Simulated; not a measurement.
The mean radii <r> (bohr) of the occupied orbitals of an atom or ion are listed with their occupations. All-electron calculation, non-relativistic Kohn-Sham, TPSS, spin-polarised, spherical densities, point nucleus; meta-GGA in the generalised Kohn-Sham scheme. Program: a radial shooting solver on a logarithmic mesh with Libxc functionals.

orbital  occ.      <r>
1s down     1  0.01526
1s up       1  0.01526
2s up       1  0.06370
2s down     1  0.06369
2p up       3  0.05368
2p down     3  0.05367
3s up       1   0.1564
3s down     1   0.1563
3p up       3   0.1480
3p down     3   0.1479
3d up       5   0.1279
3d down     5   0.1278
4s up       1   0.3126
4s down     1   0.3130
4p up       3   0.3086
4p down     3   0.3090
4d up       5   0.2970
4d down     5   0.2976
4f up       4   0.2697

Name the element and its charge. Open shells, if any, are filled with parallel spins first.

Answer. Z = 99, einsteinium, charge +49: Es49+ in [Kr] 4d10 4f4. The 1s radius gives Z: for a bare nucleus <r> = 1.5/Z, 0.01515 bohr for Z = 99, and screening makes it slightly larger (0.01526 here). The occupations add up to 50, and the charge is Z minus that.

The calculation behind this took 0.16 s on one thread (processor not recorded).
